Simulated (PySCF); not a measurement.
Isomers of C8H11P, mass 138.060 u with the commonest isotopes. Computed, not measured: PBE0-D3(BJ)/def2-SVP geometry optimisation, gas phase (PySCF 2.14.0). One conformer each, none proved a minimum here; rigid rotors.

Question: Order these by radius of gyration √(Σ m r²/M), smallest first.
A. `Cc1cpcc(C)c1C`
B. `[CH:1]#[C:2][CH2:3][P@@:4]1(=[CH2:5])[CH:6]=[C:7]1[CH2:8][CH3:9]` with C2–C3–P4–C5 164°, C6–C7–C8–C9 3°
C. `[CH2:1]=[CH:2][c:3]1[cH:4][pH:5][c:6]([CH3:7])[c:8]1[CH3:9]` with C1–C2–C3–C4 -28°
D. `[CH3:1][PH:2][c:3]1[cH:4][cH:5][c:6]([CH3:7])[cH:8][cH:9]1` with C1–P2–C3–C4 79°
E. `[CH3:1][CH:2]=[C:3]=[P:4][C:5]1=[CH:6][CH2:7][CH2:8][CH2:9]1` with C3–P4–C5–C6 177°, C5–C6–C7–C8 -14°, C6–C7–C8–C9 21°, C7–C8–C9–C5 -21°, P4–C5–C9–C8 -169°

Answer: A (2.149 Å), C (2.223 Å), B (2.269 Å), D (2.406 Å), E (2.485 Å).

Question: Order these by rotational constant A, smallest first.
A. `CC1=CP=CC(C)=C1C`
B. `[CH3:1][PH:2][c:3]1[cH:4][cH:5][c:6]([CH3:7])[cH:8][cH:9]1` with C1–P2–C3–C4 79°
C. `[CH:1]#[C:2][CH2:3][P@@:4]1(=[CH2:5])[CH:6]=[C:7]1[CH2:8][CH3:9]` with C2–C3–P4–C5 164°, C6–C7–C8–C9 3°
D. `[CH3:1][CH:2]=[C:3]=[P:4][C:5]1=[CH:6][CH2:7][CH2:8][CH2:9]1` with C3–P4–C5–C6 177°, C5–C6–C7–C8 -14°, C6–C7–C8–C9 21°, C7–C8–C9–C5 -21°, P4–C5–C9–C8 -169°
E. `[CH2:1]=[CH:2][c:3]1[cH:4][pH:5][c:6]([CH3:7])[c:8]1[CH3:9]` with C1–C2–C3–C4 -28°
F. `[CH2:1]=[CH:2][P:3]1[CH:4]=[CH:5][CH:6]([CH3:7])[CH:8]=[CH:9]1` with C1–C2–P3–C4 129°, C2–P3–C4–C5 120°, C4–C5–C6–C7 110°, C5–C6–C8–C9 16°, C2–P3–C9–C8 -120°

Answer: C (1627 MHz), A (1691 MHz), E (2165 MHz), D (2859 MHz), F (3500 MHz), B (3785 MHz).

Question: Order these by out-of-plane moment Σ m c² = (Ia + Ib − Ic)/2, smallest first.
A. `[CH3:1][CH:2]=[C:3]=[P:4][C:5]1=[CH:6][CH2:7][CH2:8][CH2:9]1` with C3–P4–C5–C6 177°, C5–C6–C7–C8 -14°, C6–C7–C8–C9 21°, C7–C8–C9–C5 -21°, P4–C5–C9–C8 -169°
B. `CC1=CP=CC(C)=C1C`
C. `[CH:1]#[C:2][CH2:3][P@@:4]1(=[CH2:5])[CH:6]=[C:7]1[CH2:8][CH3:9]` with C2–C3–P4–C5 164°, C6–C7–C8–C9 3°
D. `[CH3:1][PH:2][c:3]1[cH:4][cH:5][c:6]([CH3:7])[cH:8][cH:9]1` with C1–P2–C3–C4 79°
E. `[CH2:1]=[CH:2][c:3]1[cH:4][pH:5][c:6]([CH3:7])[c:8]1[CH3:9]` with C1–C2–C3–C4 -28°

Answer: B (4.73 u·Å²), E (7.95 u·Å²), A (19.14 u·Å²), C (38.67 u·Å²), D (39.53 u·Å²).

```
              SMILES  point group  Ia (u·Å²)  Ib (u·Å²)  Ic (u·Å²)      κ  μa (D)  μb (D)  μc (D)
   C=Cc1c[pH]c(C)c1C           C1     233.46     456.84     674.40  -0.50    0.02    1.09    0.53
       CPc1ccc(C)cc1           C1     133.52     705.46     759.92  -0.97    1.19    0.74    0.91
      CC=C=PC1=CCCC1           C1     176.80     694.72     833.24  -0.89    0.16    1.74    0.18
C#CC[P@@]1(=C)C=C1CC           C1     310.69     438.86     672.21  -0.09    1.99    1.71    0.02
       Cc1cpcc(C)c1C      near Cs     298.89     343.63     633.06   0.51    2.70    0.06    0.01
    C=CP1C=CC(C)C=C1           Cs     144.40     600.66     667.86  -0.94    0.59    0.01    1.13
```

Timing: 6 timed runs behind this (PBE0-D3(BJ)/def2-SVP geometry optimisation; inputs of 20 atoms) needed 74 s to 8.4 min of wall time each (median 3.5 min), on one thread of various Arm Neoverse and Intel Xeon processors (where recorded). Some hosts were shared with other jobs, which can slow a run.
